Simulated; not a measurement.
Input (BHLYP/def2-TZVPD):

Input:
```yaml
crystal:
  periodic: [false, false, false]
  atoms:
    - {symbol: Be, position_ang: [-0.00000000, -0.00000000, -0.88442103]}
    - {symbol: O, position_ang: [0.00000000, 0.00000000, 0.44221052]}
basis:
  gaussian:
    orbitals: def2-TZVPD
hamiltonian:
  xc: {name: BHLYP}
magnetization: {spin_polarized: true, initial_magnetization: 2}
```

Output:

```
WARN dft: RAYON_NUM_THREADS=1 ignored (pool sized by the plan → 1); use --threads N
Functional definition: BHLYP
integrals: 0.01 GiB planned
364 factors; their error is unknown
mean field: 0.13 GiB planned
mean field evaluation 1: about -2443.3851 eV, gradient 2.1e1 eV
mean field evaluation 2: about -2443.4604 eV, gradient 2.2e1 eV
mean field evaluation 4: about -2445.2137 eV, gradient 3.2e-1 eV
mean field evaluation 8: about -2445.2298 eV, gradient 6.6e-3 eV
mean field evaluation 16: about -2444.5517 eV, gradient 6.9e0 eV
mean field -2445.22978905 eV, -89.8605373112 hartree, gradient 3.9e-5 eV, S^2 2.002640; 1 other end points of the search recorded, 0 dependent functions left out
reference -2445.22992100 eV, -89.8605421603 hartree; 7, 5 occupied and 55, 57 virtual orbitals, 364 factors
Total energy: -2445.22992100 eV, -89.8605421603 hartree
```
